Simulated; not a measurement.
Ideal-gas functions of `Cl[SiH]1[CH2][AlH]1` at 298.15 K and 1 bar, from a frequency run at PBE0-D4/def2-TZVP.

Molar mass 106.56 g/mol, point group C1 (symmetry number 1), electronic degeneracy 1, moments of inertia 69.467, 259.809, 280.205 u Å². Harmonic wavenumbers (cm⁻¹, unscaled): 85, 173, 304, 374, 419, 438, 536, 564, 636, 705, 779, 814, 853, 1328, 1939, 2197, 2988, 3148.

Use S(trans) = R[1.5 ln M + 2.5 ln T − 1.1517]; rotational temperatures θ = 24.2544 K / I; S(rot) = R[ln(√π/σ · √(T³/θAθBθC)) + 1.5]; for each mode x = 1.438777 ν̃/T, S = R[x/(eˣ − 1) − ln(1 − e⁻ˣ)] and H = RT x/(eˣ − 1); 1 cm⁻¹ = 0.0119627 kJ/mol; R = 8.31446 J/(mol·K).

By hand: the entropy, in J/(mol·K).

Translation 167.1. Rotation: θ = 0.3491, 0.0934, 0.0866 K, giving 112.7. Vibration, mode by mode: 15.78, 10.05, 5.84, 4.45, 3.75, 3.48, 2.40, 2.16, 1.64, 1.26, 0.94, 0.82, 0.70, 0.10, 0.01, 0.00, 0.00, 0.00, in all 53.4. Electronic 0.0. Sum 333.2 J/(mol·K).

By hand: H − E and G − E in kJ/mol, counted from the electronic energy.

Zero-point energy ½ × 18280 × 0.0119627 = 109.3; thermal vibration 9.3; translation, rotation and pV give 4 RT = 9.9. H − E = 128.5 kJ/mol, and G − E = 128.5 − 298.15 × 333.2/1000 = 29.2 kJ/mol.

Vibration gives 16 % of the entropy, 15.8 J/(mol·K) of it from the mode under 150 cm⁻¹: soft modes count most, and the harmonic formula is weakest for them. The sum counts one conformer and one mirror image; others add a mixing term.

Wall-clock times of runs on this molecule (8 atoms): PBE0-D4/def2-TZVP relaxation, 57 s; PBE0-D4/def2-TZVP vibrational analysis, 2.4 min. They ran on 2 threads of Arm Neoverse V1. The hosts were shared, so the times are rough. The program was a development build.
